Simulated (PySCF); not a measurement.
I$_{2}$Sb, charge +3, singlet, at a GFN2-xTB geometry of the parent state (a state made from the parent by changing its charge) (core potentials on I, Sb); SVWN5/def2-SVP (PySCF).

Here is a job for PySCF.
```python
from pyscf import gto, scf, dft

mol = gto.M(
    atom='''
Sb    0.996367    0.495281    0.280944
I    -0.840635    1.264373   -1.503076
I    -0.118133   -1.740964    1.232734
''',
    basis='def2-svp',
    ecp={'I': 'def2-svp', 'Sb': 'def2-svp'},
    charge=3,
    spin=0,
    verbose=4,
)

mf = dft.RKS(mol)
mf.xc = 'lda,vwn'
mf.kernel()
mf.analyze()
```

Q: Predict the main parts of the log of this PySCF run.

A: 
```
PySCF version 2.14.0

[INPUT] verbose = 4
[INPUT] num. atoms = 3
[INPUT] num. electrons = 70
[INPUT] charge = 3
[INPUT] spin (= nelec alpha-beta = 2S) = 0
[INPUT] symmetry False subgroup None
[INPUT] Mole.unit = angstrom
[INPUT] Symbol           X                Y                Z      unit          X                Y                Z       unit  Magmom
[...]
nuclear repulsion = 307.729234504829
number of shells = 30
number of NR pGTOs = 183
number of NR cGTOs = 78
basis = def2-svp
ecp = {'I': 'def2-svp', 'Sb': 'def2-svp'}

******** <class 'pyscf.dft.rks.RKS'> ********
method = RKS
initial guess = minao
damping factor = 0
level_shift factor = 0
DIIS = <class 'pyscf.scf.diis.CDIIS'>
diis_start_cycle = 1
diis_space = 8
diis_damp = 0
SCF conv_tol = 1e-09
SCF conv_tol_grad = None
SCF max_cycles = 50
direct_scf = True
direct_scf_tol = 1e-13
XC library pyscf.dft.libxc version 7.1.2
    S. Lehtola, C. Steigemann, M. J. T. Oliveira, and M. A. L. Marques,  SoftwareX 7, 1–5 (2018)
XC functionals = lda,vwn
    P. A. M. Dirac,  Math. Proc. Cambridge Philos. Soc. 26, 376 (1930)
    F. Bloch,  Z. Phys. 57, 545 (1929)
    S. H. Vosko, L. Wilk, and M. Nusair,  Can. J. Phys. 58, 1200 (1980)
radial grids:
    Treutler-Ahlrichs [JCP 102, 346 (1995); DOI:10.1063/1.469408] (M4) radial grids

becke partition: Becke, JCP 88, 2547 (1988); DOI:10.1063/1.454033
pruning grids: <function nwchem_prune>
grids dens level: 3
symmetrized grids: False
atomic radii adjust function: <function treutler_atomic_radii_adjust>
small_rho_cutoff = 0
Set gradient conv threshold to 3.16228e-05
Initial guess from minao.
tot grids = 65880
init E= -746.806038305792
[...]
cycle= 1 E= -830.402806837514  delta_E= -83.6  |g|= 4.63  |ddm|= 15.9
[...]
cycle= 2 E= -829.943262732256  delta_E= 0.46  |g|= 3.25  |ddm|= 11.2
[...]
cycle= 3 E= -830.790817942963  delta_E= -0.848  |g|= 1.99  |ddm|= 6.56
[...]
cycle= 4 E= -832.375408991912  delta_E= -1.58  |g|= 1.17  |ddm|= 5.31
[...]
cycle= 5 E= -832.945331230535  delta_E= -0.57  |g|= 0.212  |ddm|= 3.24
[...]
cycle= 6 E= -832.932993565213  delta_E= 0.0123  |g|= 0.177  |ddm|= 2.59
[...]
cycle= 7 E= -832.802883777291  delta_E= 0.13  |g|= 0.478  |ddm|= 2.56
[...]
cycle= 8 E= -832.887824472498  delta_E= -0.0849  |g|= 0.346  |ddm|= 2.52
[...]
cycle= 9 E= -832.843632050063  delta_E= 0.0442  |g|= 0.418  |ddm|= 2.46
[...]
cycle= 10 E= -832.835907972081  delta_E= 0.00772  |g|= 0.428  |ddm|= 0.103
[...]
cycle= 11 E= -832.823313625856  delta_E= 0.0126  |g|= 0.441  |ddm|= 0.254
[...]
[...]
cycle= 30 E= -832.913276360018  delta_E= 0.0239  |g|= 0.264  |ddm|= 2.61

WARN: HOMO -0.857345576689271 == LUMO -0.856809951190533

cycle= 31 E= -832.926608294023  delta_E= -0.0133  |g|= 0.252  |ddm|=  2.1

WARN: HOMO -0.857244204268768 == LUMO -0.857096985231768

cycle= 32 E= -832.898106117284  delta_E= 0.0285  |g|= 0.303  |ddm|= 2.35
[...]
cycle= 33 E= -832.898838363585  delta_E= -0.000732  |g|= 0.297  |ddm|= 0.442
[...]
cycle= 34 E= -832.845344134481  delta_E= 0.0535  |g|= 0.403  |ddm|=    1
[...]
cycle= 35 E= -832.873184543967  delta_E= -0.0278  |g|= 0.368  |ddm|= 0.788
[...]
cycle= 36 E= -832.906335088503  delta_E= -0.0332  |g|= 0.307  |ddm|= 1.85
[...]
cycle= 37 E= -832.959312000052  delta_E= -0.053  |g|= 0.0952  |ddm|= 0.75
[...]
cycle= 38 E= -832.945135194249  delta_E= 0.0142  |g|= 0.124  |ddm|= 2.52
[...]
cycle= 39 E= -832.886386027848  delta_E= 0.0587  |g|= 0.322  |ddm|= 2.53
[...]
cycle= 40 E= -832.826720750603  delta_E= 0.0597  |g|= 0.439  |ddm|= 2.58
[...]
cycle= 41 E= -832.847824800736  delta_E= -0.0211  |g|= 0.413  |ddm|= 0.562
[...]
cycle= 42 E= -832.842037955714  delta_E= 0.00579  |g|= 0.42  |ddm|= 0.0902
[...]
cycle= 43 E= -832.836318057328  delta_E= 0.00572  |g|= 0.422  |ddm|= 0.277
[...]
cycle= 44 E= -832.835428780291  delta_E= 0.000889  |g|= 0.421  |ddm|= 0.137
[...]
cycle= 45 E= -832.836203569232  delta_E= -0.000775  |g|= 0.416  |ddm|= 0.269
[...]
cycle= 46 E= -832.954071930922  delta_E= -0.118  |g|= 0.143  |ddm|= 2.16
[...]
cycle= 47 E= -832.931552620944  delta_E= 0.0225  |g|= 0.205  |ddm|=  2.5
[...]
cycle= 48 E= -832.661544012614  delta_E= 0.27  |g|= 0.659  |ddm|= 2.31
[...]
cycle= 49 E= -832.837852216063  delta_E= -0.176  |g|= 0.423  |ddm|= 1.32
[...]
cycle= 50 E= -832.869167633373  delta_E= -0.0313  |g|= 0.381  |ddm|=  1.5
SCF not converged.
SCF energy = -832.869167633373
**** SCF Summaries ****
Total Energy =                        -832.869167633372967
Nuclear Repulsion Energy =             307.729234504829378
One-electron Energy =                -2022.870836409339972
Two-electron Energy =                  882.272434271137627
Two-electron Coulomb Energy =          944.040952693354484
DFT Exchange-Correlation Energy =      -61.768518422216886
HOMO-LUMO gap [eV] =                     0.043447344358966
**** MO energy ****
[...]
WARN: System has nonzero charge 3; the dipole moment is origin-dependent.
Location of origin: [0. 0. 0.]

Dipole moment(X, Y, Z, Debye):  3.33879, -7.59189,  7.89185
```

The run did not converge; its last values are not results.
